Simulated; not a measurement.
Reaction (ligand exchange at a B–C bond): `BCBN` + `[SiH3][SeH]` → `NB[Se][SiH3]` + `BC`

Isolated molecules relaxed with PBE0-D4/def2-TZVP; ΔE leaves out vibrations. CCSD(T)/CBS is the MP2 limit (def2-TZVPP, def2-QZVPP) plus CCSD(T) − MP2 in def2-TZVPP, frozen cores. This one scheme is used for every species. DFT in def2-TZVPP. For Se outer-core shells are correlated without core-valence functions, which leaves a few kJ/mol of doubt a bond. Scalar relativity is left out up to krypton. One conformer a species, not always the lowest.

| species | B2PLYP energy (Eh) |
| --- | --- |
| `BCBN` | -146.71446 |
| `[SiH3][SeH]` | -2692.97020 |
| `NB[Se][SiH3]` | -2773.81089 |
| `BC` | -65.89084 |

Task: Work out ΔE.

Result: ΔE = (-2773.81089) + (-65.89084) − (-146.71446) − (-2692.97020) = -0.01707 Eh = -10.7 kcal/mol. CCSD(T)/CBS gives -11.3 kcal/mol.

Largest T1 diagnostic among the species: 0.012.

The D4 term adds −1.1 kcal/mol with B3LYP and −0.6 kcal/mol with PBE0; it sums over pairs of atoms, weighted by their polarisabilities, and B3LYP, whose exchange is more repulsive, gets the larger term.

B3LYP here is the variant with VWN-RPA as its local correlation; programs differ in this.

Wall times of runs on species here (6 to 11 atoms): PBE0-D4/def2-TZVPP single point (4 runs), 1.3 to 3.3 s each; CCSD(T)/def2-TZVPP single point (4 runs), 7 s to 2.4 min each. They ran on 2 to 4 threads of Arm Neoverse V1 (where recorded). Some hosts were shared with other jobs. The program was a development build.
